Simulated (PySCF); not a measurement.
**Diatomics of Sb with the sixth-period p block**

PBE with double-zeta basis sets in PySCF, for the lowest determinant that a PBE0 search found; no spin–orbit coupling. De refers to high-spin ground-configuration atoms. A positive dipole means M(−)Sb(+).

```csv
M,basis,state (unpaired electrons),Re (Å),ωe (cm⁻¹),De (eV),μ (D)
Tl,def2-SVP,triplet (π ↑↑),3.042,120,1.77,-2.43
Pb,def2-SVP,doublet (π ↑),2.744,188,2.50,-1.77
At,def2-SVP,triplet (π ↑↑),2.815,175,2.35,0.92
```

The shortest bond is that of SbPb (2.744 Å), the longest that of TlSb (3.042 Å).

The state changes along the series, so neighbouring rows are not always alike in their bonding.

These are scalar-relativistic numbers at best; spin–orbit coupling would shift them, the dissociation energy most. States were picked by a PBE0 search and need not be the measured ground states.
